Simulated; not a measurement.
Reactions of CH6OSiTe (`[SiH3]OC[TeH]`).

Isolated molecules relaxed with PBE0-D4/def2-TZVP; ΔE leaves out vibrations. CCSD(T)/CBS adds triple-zeta CCSD(T) − MP2 to the extrapolated MP2 energy (def2 sets, frozen cores). This one scheme is used for every species, atoms too. DFT in def2-TZVPP. Open shells (•) are unrestricted, without spin–orbit coupling. Spin–orbit coupling would lower the free atoms: a little for C, O, Si; strongly for Te. Elements past krypton have def2 core potentials. Bonds to Ge, I, Te are less sure, by a few kJ/mol each and by 10 to 20 or more in all where they break to atoms, as the def2 sets lack core-valence functions. Scalar relativity is left out up to krypton. One conformer a species, not always the lowest.

```json
{"reaction": "`[SiH3]OC[TeH]` + `[SiH3][NH][GeH3]` → `[SiH3][N]([SiH3])[GeH3]` + `OC[TeH]`", "PBE0-D4 (kJ/mol)": "22"}
{"reaction": "`[SiH3]OC[TeH]` + BH₃ → `B[TeH]` + `CO[SiH3]`", "PBE0-D4 (kJ/mol)": "-124"}
{"reaction": "`[SiH3]OC[TeH]` → `C[Te][SiH2]O`", "PBE0-D4 (kJ/mol)": "-155"}
{"reaction": "`[SiH3]OC[TeH]` → `O[SiH2]C[TeH]`", "PBE0-D4 (kJ/mol)": "-106"}
{"reaction": "`[SiH3]OC[TeH]` + HCl → `ClC[TeH]` + `O[SiH3]`", "PBE0-D4 (kJ/mol)": "-11"}
{"reaction": "`[SiH3]OC[TeH]` + `CC([SiH3])I` → `CC([SiH3])[TeH]` + `[SiH3]OCI`", "PBE0-D4 (kJ/mol)": "-6"}
{"reaction": "`[SiH3]OC[TeH]` → C• + 6 H• + O• + Si• + Te•", "PBE0-D4 (kJ/mol)": "3174"}
{"reaction": "`[SiH3]OC[TeH]` → `OC([SiH3])[TeH]`", "PBE0-D4 (kJ/mol)": "88"}
{"reaction": "`[SiH3]OC[TeH]` + `[CH3][AlH][OH]` → `[CH3][AlH][O][SiH3]` + `OC[TeH]`", "PBE0-D4 (kJ/mol)": "-24"}
{"reaction": "`[SiH3]OC[TeH]` + `CF` → `FC[TeH]` + `CO[SiH3]`", "PBE0-D4 (kJ/mol)": "7"}
```

(1) Give the CCSD(T)/CBS values in the same order. (Best estimate.)

Largest T1 diagnostic: 0.015, for `B[TeH]`.

Answers

(1) The calculation gave: 24, -118, -156, -112, -16, -4, 3222, 94, -22, 8 kJ/mol.

Wall-clock times of runs on species here (2 to 13 atoms): PBE0-D4/def2-TZVPP single point (20 runs), 0.2 to 6 s each; PBE0-D4/def2-TZVP relaxation (20 runs), 0.65 s to 3.1 min each; CCSD(T)/def2-TZVPP single point (20 runs), 0.25 s to 5.2 min each; PBE0-D4/def2-TZVP vibrational analysis (13 runs), 1.5 s to 4 min each. They ran on 2 to 4 threads of various Arm Neoverse and Intel Xeon processors (where recorded). Some hosts were shared, so the times are rough. The program was a development build.
